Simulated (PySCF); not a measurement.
**How methods differ on the ionisation energy of Th⁷⁰⁺**

Th⁷⁰⁺ [Ar] 3d2 [3d3/2^2, M_J = 2] → Th⁷¹⁺ [Ar] 3d1 [3d3/2^1, M_J = 3/2], as a difference of total energies. Computed with PySCF 2.14 in an even-tempered Gaussian basis (15 s from 25 bohr⁻², ratio 2.8; 13 p from 33 bohr⁻², ratio 2.8; 8 d from 33 bohr⁻², ratio 2.8; 3 f from 100 bohr⁻², ratio 3), with the two-component X2C-1e Hamiltonian. Correlated levels: [Ne] frozen; the 72 highest virtual spinors dropped. "Screened" scales the spin-orbit matrix elements by Boettger's factors to mimic the two-electron term; Breit and QED terms are absent.

```tsv
method	ionisation energy (eV)
GHF (spin-free)	8443.7
GMP2 (spin-free)	8443.2
GHF (screened spin-orbit)	8550.8
GMP2 (screened spin-orbit)	8550.6
```

Breit and QED terms and the two-electron picture change are absent.

The spin-free rows relax to the high-spin LS determinant and lack the spin-orbit shift.

The labels give the starting determinants; with spin-orbit coupling the two ends relaxed to ⟨J²⟩ = 6.00, ⟨L²⟩ = 10.10, ⟨S²⟩ = 1.60 and ⟨J²⟩ = 3.75, ⟨L²⟩ = 6.14, ⟨S²⟩ = 0.89.

For comparison: 8550 ± 60 eV (theoretical estimate listed by NIST; NIST Atomic Spectra Database, ionization energies).
